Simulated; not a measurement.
The numbers below are computed, except where a source is named.
Isoelectronic series with 51 electrons, all held in the configuration [Kr] 4d10 5s2 5p3, which need not be the ground one along the series. Level of theory: Dirac Kohn-Sham, BLYP, spin-unpolarised, spherical densities, finite nucleus; open shells fill j = l - 1/2 first; Fermi nuclear charge, rms radius of each element as measured or else 0.836 A^(1/3) + 0.57 fm (a radial shooting solver on a logarithmic mesh with Libxc functionals). Total energies (hartree) and orbital eigenvalues (eV):

ion    E (hartree)      5p3/2      5p1/2      5s1/2      4d5/2
Sb     -6483.98045    -4.3788    -4.9835   -12.5465   -32.4849
Pr8+    -9227.2735  -118.7223  -123.3214  -142.6426  -233.1209
Ho16+  -12534.6743  -315.8701  -328.9914  -359.9660  -557.0891
Re24+  -16442.4563  -588.5325  -617.3232  -660.4776  -994.4027
Bi32+  -21000.9312  -935.6805  -990.9765  -1047.097  -1542.767
Pa40+  -26279.1146  -1357.642  -1455.533  -1525.567  -2201.416
Es48+  -32373.9863  -1855.341  -2019.594  -2104.508  -2970.108
Bh56+  -39426.1124  -2430.046  -2696.077  -2796.367  -3848.762
Mc64+  -47646.7239  -3083.232  -3504.992  -3619.112  -4837.230

Cost: 9 timed runs behind this took 0.1 to 0.12 s of wall time each (median 0.11 s), on one thread (processor not recorded).
